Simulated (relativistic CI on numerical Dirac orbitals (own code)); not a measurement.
# The 6d ions of charge 3+

These numbers are calculated, not measured: Dirac-Coulomb-Breit CI, orbitals from a KLI potential per configuration, model QED, unscaled Slater integrals (own radial code, finite nucleus).

Each species is treated in one configuration, given outside its closed core, with all valence electrons in the open shell. Radial values are for the open shell of highest l, unscaled and averaged over j; ζ includes the Breit term. Labels give the leading LS character, summed over repeated terms.

```csv
Ion,Configuration,Its lowest level,LS weight (%),F² (cm⁻¹),F⁴ (cm⁻¹),ζ (cm⁻¹),Next level,E (cm⁻¹)
Rf3+,6d,2D_3/2,100,,,2972,2D_5/2,7450.1
Db3+,6d2,3F_2,89,51330,34280,3685,3F_3,7478.5
Sg3+,6d3,4F_3/2,81,53530,35820,4446,4F_5/2,6225.1
Bh3+,6d4,5D_0,56,55730,37350,5253,5D_1,6176.9
Hs3+,6d5,6S_5/2,72,57890,38850,6109,J = 5/2 (mixed),14742
Mt3+,6d6,5D_4,66,60000,40320,7013,J = 2 (mixed),6196.7
Ds3+,6d7,4F_9/2,75,62080,41760,7967,J = 3/2 (mixed),10928
Rg3+,6d8,3F_4,93,64110,43170,8973,J = 2 (mixed),8160.5
Cn3+,6d9,2D_5/2,100,,,10030,2D_3/2,25124
```

NIST ASD lists another ground level for Rf3+ (2S1/2), Hs3+ (1/2).

With one configuration, terms of near-neutral atoms and ions can be 10 to 25 % off, and close levels can change places.

At low charge ζ of a weakly bound d or f electron comes out too small.

Cost: 9 timed runs behind this took 0.26 to 0.28 s of wall time each (median 0.27 s), on one thread (processor not recorded).
